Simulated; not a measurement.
The numbers below are computed, except where a source is named.
Species: Bk III. Configuration: [Rn] 5f8.5 7s0.5 (fractional occupations, a model configuration).

Code: a radial shooting solver on a logarithmic mesh with Libxc functionals. Model: Dirac Kohn-Sham, PBE, spin-unpolarised, spherical densities, point nucleus; open shells are shared between the two j in proportion to 2j + 1.

Energy parts (hartree):
| part | energy |
|---|---|
| total | -32228.3743 |
| kinetic | 40874.5911 |
| electron-nucleus | -84439.7606 |
| Hartree | 11865.5282 |
| exchange-correlation | -528.7330 |

Orbitals (lengths in bohr, moments of r in powers of bohr; r(max) is where P^2 peaks; r(90%) holds 90 % of the orbital's charge):
orbital     occ.  eigenvalue (hartree)      <r^2>   <1/r>  r(90%)    r(max)
1s1/2          2             -4851.903  0.0002239   136.2  0.0234  0.007332
2s1/2          2             -925.2304   0.003270   34.81  0.0826   0.04463
2p1/2          2             -893.2371   0.002228   34.64  0.0712   0.03137
2p3/2          4             -709.3970   0.003388   24.24  0.0857   0.04098
3s1/2          2             -237.8892    0.02122   12.56   0.201    0.1264
3p1/2          2             -223.4293    0.01897   12.44   0.193    0.1167
3p3/2          4             -180.4741    0.02503   9.677   0.220    0.1356
3d3/2          4             -158.2364    0.01865   9.581   0.196    0.1039
3d5/2          6             -149.8095    0.02024   9.058   0.203    0.1088
4s1/2          2             -62.89217    0.09730   5.385   0.420    0.2806
4p1/2          2             -56.29198    0.09648   5.265   0.422    0.2762
4p3/2          4             -44.79551     0.1228   4.319   0.474    0.3123
4d3/2          4             -34.49686     0.1205   4.144   0.478    0.2993
4d5/2          6             -32.42669     0.1286   3.960   0.494    0.3094
4f5/2          6             -18.86281     0.1186   3.712   0.491    0.2599
4f7/2          8             -18.29959     0.1224   3.643   0.499    0.2643
5s1/2          2             -14.73489     0.4045   2.426   0.848    0.5750
5p1/2          2             -12.07623     0.4344   2.310   0.884    0.5887
5p3/2          4              -9.18510     0.5533   1.952   0.998    0.6616
5d3/2          4              -5.32692     0.6798   1.732    1.12    0.7051
5d5/2          6              -4.89682     0.7296   1.660    1.16    0.7282
6s1/2          2              -2.60168      1.959   1.015    1.88     1.211
6p1/2          2              -1.81881      2.446  0.8992    2.12     1.316
6p3/2          4              -1.35818      3.355  0.7464    2.50     1.522
5f5/2    3.64286              -0.77138      1.704   1.135    1.89    0.8862
5f7/2    4.85714              -0.71561      1.827   1.101    1.97    0.9045
7s1/2        0.5              -0.59015      12.15  0.3818    4.71     2.966

The highest occupied level is 7s1/2 at -16.059 eV. Summed over all electrons, <r^2> = 58.60 bohr^2, which gives a Langevin (diamagnetic) susceptibility term of -46.4 x 10^-6 cm^3/mol. The density falls to 0.001 e/bohr^3 at r = 3.95 bohr.

The run behind this needed 0.3 s (wall time) on one thread (processor not recorded).
